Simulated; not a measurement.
Harmonic frequencies (cm⁻¹) at PBE0-D4/def2-TZVP from the program: 30, 58, 221, 320, 599, 636, 642, 654, 761, 845, 910, 940, 972, 1518, 2249, 2276, 2420, 3926.

Each molecule was computed in one conformer, which needn't be the lowest.

**Question.** Which molecule is it?
A. `OC1=N[SiH]1O`
B. `N[SiH]1OC1=O`
C. `N=C1O[SiH]1O`
D. `O=C=N[SiH2]O`

**Answer.** D.

Wall-clock times of runs on species here: PBE0-D4/def2-TZVP vibrational analysis (4 runs), 94 s to 2.4 min each. They ran on 2 threads of various Arm Neoverse and Intel Xeon processors. Shared hosts; development build.
